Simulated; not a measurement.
Isoelectronic series with 40 electrons, all held in the configuration [Kr] 4d4, which need not be the ground one along the series. Calculated with a radial shooting solver on a logarithmic mesh with Libxc functionals: scalar-relativistic Kohn-Sham, SCAN, spin-polarised, spherical densities, finite nucleus; open shells are filled with parallel spins first (spin-orbit coupling, left out, can overturn this in heavy ions); meta-GGA in the generalised Kohn-Sham scheme; Fermi nuclear charge, rms radius of each element as measured or else 0.836 A^(1/3) + 0.57 fm. Total energies (hartree) and mean radii <r> (bohr):

ion,E (hartree),4d up,4p down,4p up
Cd8+,-5576.85554,1.017,0.9004,0.9018
Ba16+,-8041.8504,0.7039,0.6701,0.6694
Gd24+,-11016.3542,0.5453,0.5346,0.5338
Hf32+,-14531.0275,0.4465,0.4443,0.4436
Hg40+,-18626.3532,0.3784,0.3794,0.3789
Ra48+,-23355.5436,0.3282,0.3303,0.3299
Cm56+,-28791.5490,0.2896,0.2917,0.2914
Rf64+,-35033.9563,0.2590,0.2605,0.2603
Cn72+,-42226.3718,0.2339,0.2346,0.2344

Cost: 9 timed runs behind this took 0.18 to 0.21 s of wall time each (median 0.19 s), on one thread (processor not recorded).
